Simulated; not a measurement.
All-electron atom: the hassium ion Hs2+ in [Rn] 5f14 6d5 7s1. Method: Dirac Kohn-Sham, LB94 model potential, spin-unpolarised, spherical densities, finite nucleus; open shells fill j = l - 1/2 first; Fermi nuclear charge, rms radius 5.97 fm (estimated from 0.836 A^(1/3) + 0.57 fm); computed with a radial shooting solver on a logarithmic mesh with Libxc functionals.

Radial electron density D(r) = 4 pi r^2 rho(r):

```
   r/bohr * D(r) (the largest magnitude, 214, reaches the edge; | marks zero)
 0.001209 |                 *
 0.001652 |                        *
 0.002275 |                               *
 0.003133 |                                       *
 0.004314 |                                             *
 0.005942 |                                                *
 0.008182 |                                              *
  0.01118 |                                          *
  0.01539 |                                        *
   0.0212 |                                              *
  0.02919 |                                                      *
   0.0402 |                                                    *
  0.05537 |                                             *
  0.07564 |                                                   *
   0.1042 |                                                      *
   0.1434 |                                       *
   0.1975 |                                         *
    0.272 |                                     *
   0.3746 |                  *
   0.5159 |                *
   0.7048 |            *
   0.9707 |      *
    1.337 |   *
    1.841 | *
    2.535 |*
    3.491 *
    4.769 *
    6.568 *
```

D(r) has 5 maxima, at r = 0.00618, 0.0327, 0.0939, 0.225, 0.512 bohr, and minima at 0.0142, 0.0576, 0.163, 0.450 bohr, inside which lie 2.20, 10.65, 30.40, 63.97 electrons.

Cost: the calculation behind this took 0.17 s of wall time on one thread (processor not recorded).
